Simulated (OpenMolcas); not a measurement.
# V4+: moving the ligands

V4+ with 6 ligands (cyanide (C-bound)) in octahedral coordination (Oh) at 1.96 Å. A charge of +0.333 e stands 2.8 Å behind each ligand. Ligand basis ANO-RCC-VDZP.

```yaml
Program: OpenMolcas 26.06
Method: CASSCF
Basis: ANO-RCC-VDZP [5s4p2d1f]
Scalar_Hamiltonian: DKH2, point nucleus
Active_space: 1 electron in 5 orbitals (3d)
State_averaging: 2S+1 = 2 even, 5 roots
Spin-orbit_coupling: RASSI with atomic mean-field integrals over the reference wave functions
```

Runs around this geometry, states (labels of O, the rotations of Oh). Energies in cm-1 above the lowest state or level, χT in cm3 K/mol; under a threefold ground state the first gap can be a small split of the lowest multiplet, not the spin-orbit step; 10Dq is the gap between the two states.

```
R (Å)  Ground state  First state of that spin   10Dq  First gap with spin-orbit (degeneracies)  χT at 300 K
 1.88           2T2                  2E 44725  44725                              263.6 (4, 2)        0.406
 1.96           2T2                  2E 37515  37515                              277.0 (4, 2)        0.401
 2.05           2T2                  2E 31080  31080                              288.5 (4, 2)        0.396
```

Taking |10Dq| as R^-n, n = -ln(31080 / 44725) / ln(2.05 / 1.88) = 4.2 between the shortest and longest distance. The point-charge formula for a cubic d site gives n = 5.

An orbital triplet at a regular site is open to Jahn-Teller coupling, which can distort the site and quench the lowest spin-orbit gaps and is left out. Ligand-to-metal charge-transfer states are missing. No π* orbital is active, which lowers the field, and the bond length is a model value, so 10Dq can be off either way by tens of per cent, and charge-transfer states below the high d-d states are missing. The least metal-like active orbital is 74 % on the metal (Löwdin) and no ligand orbital is active, so the numbers are rough (holds for R = 1.88). The least metal-like active orbital is 75 % on the metal (Löwdin) and no ligand orbital is active, so the numbers are rough (holds for R = 1.96). The least metal-like active orbital is 76 % on the metal (Löwdin) and no ligand orbital is active, so the numbers are rough (holds for R = 2.05). No measured value stands beside these numbers; the geometry was imposed, not optimised, and the real ion may take another.

Time and hardware: 3 timed runs behind this (inputs of 13 atoms) took 20 to 28 s of wall time each, on one thread of Arm Neoverse V1 or Arm Neoverse V2. Launch command: `OMP_NUM_THREADS=1 MOLCAS_MEM=2457 MOLCAS_PROJECT=a pymolcas a.inp > a.log`. The hosts were shared with other jobs.
